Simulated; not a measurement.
Nudged elastic band run: CH₉NO₂Si

The input (input.yaml):

```yaml
crystal:
  periodic: [false, false, false]
  atoms:
    - { symbol: Si, position_ang: [-0.999453, 0.020655, -0.374447] }
    - { symbol: O, position_ang: [0.737657, 0.30994, -0.087605] }
    - { symbol: C, position_ang: [1.543865, -0.733503, 0.544015] }
    - { symbol: H, position_ang: [-1.730165, -0.115078, 0.940171] }
    - { symbol: H, position_ang: [-1.37405, 1.182771, -1.248166] }
    - { symbol: "N", position_ang: [-1.302125, -1.490491, -1.229918] }
    - { symbol: H, position_ang: [0.565746, 1.837817, 0.742854] }
    - { symbol: O, position_ang: [0.012925, 2.584721, 1.125018] }
    - { symbol: H, position_ang: [2.583391, -0.374875, 0.55563] }
    - { symbol: H, position_ang: [1.214623, -0.926182, 1.583332] }
    - { symbol: H, position_ang: [1.487925, -1.673536, -0.033754] }
    - { symbol: H, position_ang: [-1.601943, -2.336595, -0.754896] }
    - { symbol: H, position_ang: [-1.148393, -1.602883, -2.227828] }
    - { symbol: H, position_ang: [0.009996, 3.317237, 0.465592] }
basis:
  gaussian: { orbitals: "6-31G" }
hamiltonian:
  xc: pbe
  dispersion: d4
neb:
  order_check: false
  images: 5
  f_tol: 0.05
  max_iterations: 60
  final_atoms:
    - { symbol: Si, position_ang: [-1.85538772, 0.89256309, -0.31231636] }
    - { symbol: O, position_ang: [1.28360467, 0.20519432, -0.13841379] }
    - { symbol: C, position_ang: [2.21822596, -0.54579212, 0.68609934] }
    - { symbol: H, position_ang: [-3.17034714, 0.82068611, 0.42839484] }
    - { symbol: H, position_ang: [-2.02110121, 1.5353871, -1.67970352] }
    - { symbol: "N", position_ang: [-1.21177445, -0.76670906, -0.73754507] }
    - { symbol: H, position_ang: [0.48654921, -0.37207101, -0.43302221] }
    - { symbol: O, position_ang: [-0.72535773, 1.64321755, 0.75246082] }
    - { symbol: H, position_ang: [1.7398047, -0.96434419, 1.59416402] }
    - { symbol: H, position_ang: [2.68668922, -1.37051781, 0.11645765] }
    - { symbol: H, position_ang: [3.00702493, 0.15446493, 0.99665447] }
    - { symbol: H, position_ang: [-1.41896168, -1.54764272, -0.11019746] }
    - { symbol: H, position_ang: [-1.25437073, -1.04795556, -1.71993857] }
    - { symbol: H, position_ang: [0.23540097, 1.36351737, 0.55690382] }
  initial_path:
    images:
      - { positions_ang: [[-0.999453, 0.020655, -0.374447], [0.737657, 0.30994, -0.087605], [1.543865, -0.733503, 0.544015], [-1.730165, -0.115078, 0.940171], [-1.37405, 1.182771, -1.248166], [-1.302125, -1.490491, -1.229918], [0.565746, 1.837817, 0.742854], [0.012925, 2.584721, 1.125018], [2.583391, -0.374875, 0.55563], [1.214623, -0.926182, 1.583332], [1.487925, -1.673536, -0.033754], [-1.601943, -2.336595, -0.754896], [-1.148393, -1.602883, -2.227828], [0.009996, 3.317237, 0.465592]] }
      - { positions_ang: [[-1.02417336, 0.13722878, -0.33597786], [0.82141707, 0.31937357, -0.10217212], [1.55916922, -0.73098284, 0.53845892], [-1.69998116, -0.06530313, 0.97188552], [-1.34055847, 1.2060977, -1.29745947], [-1.31907486, -1.37404066, -1.16998491], [0.59696134, 1.67938284, 0.68047773], [-0.12696484, 2.39453917, 1.01970519], [2.60740683, -0.41910883, 0.59489504], [1.18807776, -0.92250516, 1.55767093], [1.48990433, -1.65942931, -0.04963916], [-1.51401676, -2.22767497, -0.68348247], [-1.12874978, -1.50102266, -2.15529571], [-0.10941835, 3.1634435, 0.43091638]] }
      - { positions_ang: [[-1.04889372, 0.25380257, -0.29750871], [0.90517714, 0.32880715, -0.11673925], [1.57447345, -0.72846268, 0.53290283], [-1.66979731, -0.01552827, 1.00360004], [-1.30706693, 1.2294244, -1.34675294], [-1.33602472, -1.25759031, -1.11005182], [0.62817668, 1.52094867, 0.61810147], [-0.26685468, 2.20435735, 0.91439237], [2.63142267, -0.46334266, 0.63416007], [1.16153253, -0.91882831, 1.53200986], [1.49188366, -1.64532263, -0.06552431], [-1.42609052, -2.11875495, -0.61206894], [-1.10910655, -1.39916233, -2.08276342], [-0.2288327, 3.00964999, 0.39624076]] }
      - { positions_ang: [[-1.07361408, 0.37037635, -0.25903957], [0.98893722, 0.33824072, -0.13130637], [1.58977767, -0.72594252, 0.52734675], [-1.63961347, 0.0342466, 1.03531456], [-1.2735754, 1.25275111, -1.39604641], [-1.35297458, -1.14113997, -1.05011874], [0.65939202, 1.36251451, 0.5557252], [-0.40674451, 2.01417552, 0.80907956], [2.6554385, -0.50757649, 0.67342511], [1.13498729, -0.91515147, 1.50634878], [1.493863, -1.63121594, -0.08140947], [-1.33816429, -2.00983492, -0.54065541], [-1.08946333, -1.29730199, -2.01023113], [-0.34824704, 2.85585649, 0.36156514]] }
      - { positions_ang: [[-1.33420529, 0.5444386, -0.2767985], [1.0871597, 0.29389192, -0.13367551], [1.79926043, -0.66589239, 0.58026428], [-2.14985803, 0.2963931, 0.83300799], [-1.52275067, 1.3469631, -1.49059878], [-1.30590787, -1.01632967, -0.94592751], [0.60177775, 0.78431933, 0.22614273], [-0.51294892, 1.89052287, 0.79020664], [2.35022723, -0.65983239, 0.98033808], [1.65222127, -1.06694025, 1.04305174], [1.99825031, -1.03598898, 0.27794518], [-1.36509675, -1.85577085, -0.39716943], [-1.14443246, -1.21418651, -1.91346695], [-0.15369771, 2.35841012, 0.42667803]] }
      - { positions_ang: [[-1.59479651, 0.71850085, -0.29455743], [1.18538218, 0.24954312, -0.13604465], [2.0087432, -0.60584226, 0.63318181], [-2.66010258, 0.5585396, 0.63070141], [-1.77192594, 1.4411751, -1.58515115], [-1.25884116, -0.89151936, -0.84173629], [0.54416348, 0.20612416, -0.10343974], [-0.61915332, 1.76687021, 0.77133373], [2.04501596, -0.81208829, 1.28725105], [2.16945524, -1.21872903, 0.5797547], [2.50263762, -0.44076203, 0.63729983], [-1.39202921, -1.70170679, -0.25368344], [-1.1994016, -1.13107104, -1.81670276], [0.04085163, 1.86096374, 0.49179093]] }
      - { positions_ang: [[-1.85538772, 0.89256309, -0.31231636], [1.28360467, 0.20519432, -0.13841379], [2.21822596, -0.54579212, 0.68609934], [-3.17034714, 0.82068611, 0.42839484], [-2.02110121, 1.5353871, -1.67970352], [-1.21177445, -0.76670906, -0.73754507], [0.48654921, -0.37207101, -0.43302221], [-0.72535773, 1.64321755, 0.75246082], [1.7398047, -0.96434419, 1.59416402], [2.68668922, -1.37051781, 0.11645765], [3.00702493, 0.15446493, 0.99665447], [-1.41896168, -1.54764272, -0.11019746], [-1.25437073, -1.04795556, -1.71993857], [0.23540097, 1.36351737, 0.55690382]] }
```

Command:

```bash
$ dft run input.yaml --threads 1 --pin off --max-ram 2048MiB --backend cpu --events-out ev --progress --plain --runs-dir out
```

Output, in part (warnings, iteration lines, the closing report on the highest movable image, with atoms numbered from 0):

```
NEB end point (image 0): max|allowed force component| = 9.141e-3 eV/Å (the criterion of neb.relax_end_points is 1.000e-2)
NEB end point (image 6): max|allowed force component| = 1.683e-2 eV/Å (the criterion of neb.relax_end_points is 1.000e-2)
NEB iter   1: max|band force component| = 1.575e2 eV/Å  barrier→ = 52.7166 eV  barrier← = 52.9617 eV  Δτ_max = 0.2000 Å  (183 SCF iters)
NEB iter   2: max|band force component| = 1.060e2 eV/Å  barrier→ = 36.2661 eV  barrier← = 36.5112 eV  Δτ_max = 0.2000 Å  (148 SCF iters)
NEB iter   3: max|band force component| = 3.163e1 eV/Å  barrier→ = 14.0313 eV  barrier← = 14.2764 eV  Δτ_max = 0.2000 Å  (147 SCF iters)
NEB iter   4: max|band force component| = 1.628e1 eV/Å  barrier→ = 6.7273 eV  barrier← = 6.9724 eV  Δτ_max = 0.2000 Å  (150 SCF iters)
NEB iter   5: max|band force component| = 8.415e0 eV/Å  barrier→ = 2.4967 eV  barrier← = 2.7417 eV  Δτ_max = 0.2000 Å  (147 SCF iters)
NEB iter   6: max|band force component| = 4.078e0 eV/Å  barrier→ = 0.9952 eV  barrier← = 1.2402 eV  Δτ_max = 0.2000 Å  (140 SCF iters)
NEB iter   7: max|band force component| = 2.146e0 eV/Å  barrier→ = 1.0274 eV  barrier← = 1.2724 eV  Δτ_max = 0.2000 Å  (144 SCF iters)
NEB iter   8: max|band force component| = 1.622e0 eV/Å  barrier→ = 0.9599 eV  barrier← = 1.2049 eV  Δτ_max = 0.1968 Å  (139 SCF iters)
NEB iter   9: max|band force component| = 1.546e0 eV/Å  barrier→ = 0.8049 eV  barrier← = 1.0500 eV  Δτ_max = 0.2000 Å  (140 SCF iters)
NEB iter  10: max|band force component| = 6.454e-1 eV/Å  barrier→ = 0.7282 eV  barrier← = 0.9732 eV  Δτ_max = 0.2000 Å  (137 SCF iters)
NEB iter  11: max|band force component| = 5.337e-1 eV/Å  barrier→ = 0.6593 eV  barrier← = 0.9044 eV  Δτ_max = 0.1975 Å  (139 SCF iters)
NEB iter  12: max|band force component| = 3.710e-1 eV/Å  barrier→ = 0.6003 eV  barrier← = 0.8453 eV  CI = image 2  Δτ_max = 0.1851 Å  (139 SCF iters)
NEB iter  13: max|band force component| = 3.306e-1 eV/Å  barrier→ = 0.6735 eV  barrier← = 0.9186 eV  CI = image 2  Δτ_max = 0.1965 Å  (136 SCF iters)
NEB iter  14: max|band force component| = 7.582e-1 eV/Å  barrier→ = 0.6905 eV  barrier← = 0.9356 eV  CI = image 2  Δτ_max = 0.1000 Å  (134 SCF iters)
NEB iter  15: max|band force component| = 4.483e-1 eV/Å  barrier→ = 0.6851 eV  barrier← = 0.9302 eV  CI = image 2  Δτ_max = 0.1485 Å  (138 SCF iters)
NEB iter  16: max|band force component| = 2.048e-1 eV/Å  barrier→ = 0.6631 eV  barrier← = 0.9082 eV  CI = image 2  Δτ_max = 0.1131 Å  (136 SCF iters)
NEB iter  17: max|band force component| = 1.363e-1 eV/Å  barrier→ = 0.6417 eV  barrier← = 0.8867 eV  CI = image 2  Δτ_max = 0.2000 Å  (138 SCF iters)
NEB iter  18: max|band force component| = 2.562e-1 eV/Å  barrier→ = 0.6079 eV  barrier← = 0.8529 eV  CI = image 2  Δτ_max = 0.1006 Å  (134 SCF iters)
NEB iter  19: max|band force component| = 2.269e-1 eV/Å  barrier→ = 0.5861 eV  barrier← = 0.8312 eV  CI = image 2  Δτ_max = 0.1015 Å  (136 SCF iters)
NEB iter  20: max|band force component| = 2.080e-1 eV/Å  barrier→ = 0.5669 eV  barrier← = 0.8120 eV  CI = image 2  Δτ_max = 0.1014 Å  (137 SCF iters)
NEB iter  21: max|band force component| = 5.622e-1 eV/Å  barrier→ = 0.5856 eV  barrier← = 0.8307 eV  CI = image 2  Δτ_max = 0.0501 Å  (137 SCF iters)
NEB iter  22: max|band force component| = 4.473e-1 eV/Å  barrier→ = 0.5862 eV  barrier← = 0.8312 eV  CI = image 2  Δτ_max = 0.0999 Å  (136 SCF iters)
NEB iter  23: max|band force component| = 3.099e-1 eV/Å  barrier→ = 0.5740 eV  barrier← = 0.8190 eV  CI = image 2  Δτ_max = 0.1001 Å  (136 SCF iters)
NEB iter  24: max|band force component| = 1.857e-1 eV/Å  barrier→ = 0.5638 eV  barrier← = 0.8089 eV  CI = image 2  Δτ_max = 0.1001 Å  (135 SCF iters)
NEB iter  25: max|band force component| = 1.554e-1 eV/Å  barrier→ = 0.5527 eV  barrier← = 0.7977 eV  CI = image 2  Δτ_max = 0.1003 Å  (135 SCF iters)
NEB iter  26: max|band force component| = 2.398e-1 eV/Å  barrier→ = 0.5451 eV  barrier← = 0.7902 eV  CI = image 2  Δτ_max = 0.0502 Å  (137 SCF iters)
NEB iter  27: max|band force component| = 2.058e-1 eV/Å  barrier→ = 0.5397 eV  barrier← = 0.7847 eV  CI = image 2  Δτ_max = 0.0502 Å  (136 SCF iters)
NEB iter  28: max|band force component| = 1.516e-1 eV/Å  barrier→ = 0.5356 eV  barrier← = 0.7807 eV  CI = image 2  Δτ_max = 0.0501 Å  (138 SCF iters)
NEB iter  29: max|band force component| = 1.014e-1 eV/Å  barrier→ = 0.5330 eV  barrier← = 0.7781 eV  CI = image 2  Δτ_max = 0.0501 Å  (134 SCF iters)
NEB iter  30: max|band force component| = 8.076e-2 eV/Å  barrier→ = 0.5315 eV  barrier← = 0.7765 eV  CI = image 2  Δτ_max = 0.0502 Å  (135 SCF iters)
NEB iter  31: max|band force component| = 7.692e-2 eV/Å  barrier→ = 0.5304 eV  barrier← = 0.7755 eV  CI = image 2  Δτ_max = 0.0501 Å  (136 SCF iters)
NEB iter  32: max|band force component| = 7.447e-2 eV/Å  barrier→ = 0.5298 eV  barrier← = 0.7748 eV  CI = image 2  Δτ_max = 0.0501 Å  (138 SCF iters)
NEB iter  33: max|band force component| = 7.025e-2 eV/Å  barrier→ = 0.5295 eV  barrier← = 0.7746 eV  CI = image 2  Δτ_max = 0.0502 Å  (138 SCF iters)
NEB iter  34: max|band force component| = 1.089e-1 eV/Å  barrier→ = 0.5294 eV  barrier← = 0.7744 eV  CI = image 2  Δτ_max = 0.0250 Å  (140 SCF iters)
NEB iter  35: max|band force component| = 8.631e-2 eV/Å  barrier→ = 0.5292 eV  barrier← = 0.7743 eV  CI = image 2  Δτ_max = 0.0503 Å  (132 SCF iters)
NEB iter  36: max|band force component| = 6.170e-2 eV/Å  barrier→ = 0.5290 eV  barrier← = 0.7740 eV  CI = image 2  Δτ_max = 0.1004 Å  (140 SCF iters)
NEB iter  37: max|band force component| = 8.112e-2 eV/Å  barrier→ = 0.5287 eV  barrier← = 0.7738 eV  CI = image 2  Δτ_max = 0.0501 Å  (139 SCF iters)
NEB iter  38: max|band force component| = 7.898e-2 eV/Å  barrier→ = 0.5285 eV  barrier← = 0.7735 eV  CI = image 2  Δτ_max = 0.0501 Å  (138 SCF iters)
NEB iter  39: max|band force component| = 6.445e-2 eV/Å  barrier→ = 0.5282 eV  barrier← = 0.7733 eV  CI = image 2  Δτ_max = 0.0501 Å  (139 SCF iters)
NEB iter  40: max|band force component| = 6.880e-2 eV/Å  barrier→ = 0.5279 eV  barrier← = 0.7730 eV  CI = image 2  Δτ_max = 0.0501 Å  (139 SCF iters)
NEB iter  41: max|band force component| = 6.676e-2 eV/Å  barrier→ = 0.5276 eV  barrier← = 0.7727 eV  CI = image 2  Δτ_max = 0.0501 Å  (140 SCF iters)
NEB iter  42: max|band force component| = 7.268e-2 eV/Å  barrier→ = 0.5274 eV  barrier← = 0.7724 eV  CI = image 2  Δτ_max = 0.0501 Å  (138 SCF iters)
NEB iter  43: max|band force component| = 6.012e-2 eV/Å  barrier→ = 0.5272 eV  barrier← = 0.7722 eV  CI = image 2  Δτ_max = 0.0501 Å  (138 SCF iters)
NEB iter  44: max|band force component| = 5.504e-2 eV/Å  barrier→ = 0.5268 eV  barrier← = 0.7719 eV  CI = image 2  Δτ_max = 0.0501 Å  (137 SCF iters)
NEB iter  45: max|band force component| = 5.153e-2 eV/Å  barrier→ = 0.5264 eV  barrier← = 0.7715 eV  CI = image 2  Δτ_max = 0.0500 Å  (136 SCF iters)
NEB iter  46: max|band force component| = 4.745e-2 eV/Å  barrier→ = 0.5261 eV  barrier← = 0.7711 eV  CI = image 2  Δτ_max = 0.0000 Å  (272 SCF iters)
Total energy: -14630.63944974 eV, -537.6660827743 hartree
Atom 0 at    -1.039055     0.489578    -0.369428 Å, force     0.015748    -0.009984    -0.009801 eV/Å
Atom 1 at     0.932303     0.375249    -0.260559 Å, force     0.003820     0.009023     0.002059 eV/Å
Atom 2 at     1.693100    -0.771944     0.203814 Å, force    -0.015059     0.010905    -0.000742 eV/Å
Atom 3 at    -2.394080     0.706581     0.305767 Å, force    -0.002222    -0.001836    -0.000710 eV/Å
Atom 4 at    -1.011896     1.274116    -1.663231 Å, force     0.001839    -0.000666     0.000169 eV/Å
Atom 5 at    -1.221003    -1.272479    -0.506820 Å, force    -0.007454     0.007152     0.009819 eV/Å
Atom 6 at     0.731484     1.404398     0.521921 Å, force    -0.006400     0.002703     0.000247 eV/Å
Atom 7 at    -0.256781     1.830123     0.918116 Å, force     0.006803    -0.002536     0.002786 eV/Å
Atom 8 at     2.427333    -0.441218     0.959152 Å, force     0.001166    -0.001133    -0.003832 eV/Å
Atom 9 at     1.029504    -1.533359     0.651499 Å, force     0.007924    -0.004950     0.003552 eV/Å
Atom 10 at     2.237676    -1.217641    -0.646490 Å, force    -0.000707    -0.004132    -0.000599 eV/Å
Atom 11 at    -2.051425    -1.724541    -0.134717 Å, force    -0.000512    -0.003168    -0.004907 eV/Å
Atom 12 at    -0.573685    -1.892769    -0.986101 Å, force    -0.003497     0.001899     0.001472 eV/Å
Atom 13 at    -0.503476     2.773905     1.007077 Å, force    -0.001450    -0.003277     0.000489 eV/Å
Dipole moment:     0.136226    -0.056954     0.164945 e Å
```

It converged. The profile has 2 maxima (images 2, 4) with wells between them (image 3): this band takes more than one step, which may be the mechanism or a detour left from its start path. A vibrational analysis at the climbing image gives one clearly imaginary mode, 442i cm⁻¹, and a faint second one (31i cm⁻¹) that may be numerical noise or a soft torsion: probably a first-order saddle point. The orbitals stay closed-shell, which can raise the energy where a bond breaks towards radicals; this wasn't checked here. Limits of this set-up: no polarisation functions.

Final band (atoms are numbered from 1 in the order of the input):

| image | path coordinate (Å) | energy (eV) | Si1–O2 (Å) | H7–O8 (Å) | Si1–O8 (Å) |
| --- | --- | --- | --- | --- | --- |
| 0 | 0.00 | 0.00 | 1.78 | 1.00 | 3.14 |
| 1 | 2.85 | 0.01 | 1.79 | 1.01 | 3.00 |
| 2 | 5.69 | 0.53 | 1.98 | 1.15 | 2.02 |
| 3 | 8.40 | -0.08 | 3.31 | 1.82 | 1.78 |
| 4 | 11.11 | 0.03 | 3.58 | 1.72 | 1.78 |
| 5 | 13.84 | -0.24 | 3.20 | 2.64 | 1.72 |
| 6 | 16.56 | -0.25 | 3.22 | 2.63 | 1.72 |

The run took 10 min on 1 thread of Intel(R) Xeon(R) Platinum 8488C (Sapphire Rapids) (shared host), peak memory 0.14 GiB.
